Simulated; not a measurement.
Geometry optimisation, RKS BHLYP/6-31G* in the program.

input.yaml

```yaml
crystal:
  periodic: [false, false, false]
  atoms:
    - { symbol: C, position_ang: [-0.82735, 1.83407, -0.96609] }
    - { symbol: Si, position_ang: [0.62301, 0.96991, -1.14548] }
    - { symbol: C, position_ang: [0.89765, -0.59793, -0.04794] }
    - { symbol: "N", position_ang: [-0.34205, -0.7239, 0.76998] }
    - { symbol: H, position_ang: [-1.17669, 2.71979, -1.46494] }
    - { symbol: H, position_ang: [1.03137, -1.50996, -0.631] }
    - { symbol: H, position_ang: [1.75348, -0.49914, 0.62113] }
    - { symbol: H, position_ang: [-0.31011, -1.52088, 1.42086] }
    - { symbol: H, position_ang: [-0.49335, 0.1479, 1.29564] }
    - { symbol: H, position_ang: [-1.15596, -0.81985, 0.14786] }
total_charge: 1
basis:
  gaussian: { orbitals: "6-31G*" }
hamiltonian:
  xc: { name: BHLYP }
relax:
  f_tol: 0.015
  max_steps: 40
```

Launched with:

```bash
$ dft run input.yaml --threads 1 --pin off --max-ram 2048MiB --backend cpu --events-out ev --progress --plain --runs-dir out
```

Question: Where does it end, and by what steps?

Answer: It converged. Limits of this set-up: the dipole of an ion depends on the origin. After 6 steps the energy has fallen by 0.300 eV; H5 moved furthest, 0.29 Å.

```
step  energy less start (eV)  largest force component (eV/Å)  accepted
   0                  0.0000                           2.017       yes
   1                 -0.1784                           0.858       yes
   2                 -0.2553                           1.063       yes
   3                 -0.2881                           0.685       yes
   4                 -0.2995                           0.088       yes
   5                 -0.2999                           0.029       yes
   6                 -0.3001                           0.011       yes
```

```xyz
10
Properties=species:S:1:pos:R:3
C -0.620 1.790 -1.069
Si 0.812 0.979 -1.251
C 0.868 -0.543 -0.070
N -0.373 -0.698 0.772
H -1.331 2.567 -1.274
H 0.985 -1.461 -0.634
H 1.707 -0.465 0.613
H -0.332 -1.507 1.392
H -0.523 0.132 1.341
H -1.195 -0.794 0.179
```

Time of the run: 28 s on 1 thread of Arm Neoverse V1 (shared host), peak memory 0.15 GiB.
